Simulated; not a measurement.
The program was given this input:
Input:
```yaml
crystal:
  periodic: [false, false, false]
  atoms:
    - {symbol: Br, position_ang: [-0.00000000, -0.00000000, -1.11909265]}
    - {symbol: Br, position_ang: [0.00000000, 0.00000000, 1.11909265]}
basis:
  gaussian:
    orbitals: STO-3G
hamiltonian:
  xc: {name: wB97X}
total_charge: 1
magnetization: {spin_polarized: true, initial_magnetization: 1}
accuracy: high
```

Q: Give the total energy at the level WB97X/STO-3G.

A: -5091.8213 Eh

Q: Estimate the number of basis functions that WB97X/STO-3G returns for this input.

A: 36

Q: Predict the <S^2> from WB97X/STO-3G.

A: 0.750
